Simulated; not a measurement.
Molecule: C6H12 (charge 0, singlet). SMILES: CC1CCCC1

Atoms: C1, C2, C3, C4, C5, C6, H7, H8, H9, H10, H11, H12, H13, H14, H15, H16, H17, H18. Bonds: C1-C2, C1-H7, C1-H8, C1-H9, C2-C3, C2-C6, C2-H10, C3-C4, C3-H11, C3-H12, C4-C5, C4-H13, C4-H14, C5-C6, C5-H15, C5-H16, C6-H17, C6-H18.

Optimised bond lengths (Å) and angles (degrees) at several levels: SVWN5/def2-TZVP with the program; PBE/def2-TZVP with the program; PBE0/def2-TZVP with the program.

```csv
coordinate,SVWN5/def2-TZVP,PBE/def2-TZVP,PBE0/def2-TZVP
C1-C2,1.503,1.525,1.515
C1-H7,1.105,1.102,1.095
C1-H8,1.102,1.101,1.093
C2-C3,1.517,1.538,1.527
C2-H10,1.110,1.107,1.099
C3-C4,1.523,1.543,1.533
C3-H11,1.108,1.104,1.097
C3-H12,1.103,1.100,1.093
C2-C1-H7,110.0,110.6,110.6
C2-C1-H8,111.9,111.6,111.5
H7-C1-H8,107.6,107.7,107.7
H8-C1-H9,107.7,107.6,107.6
C1-C2-C3,114.5,114.8,114.7
```
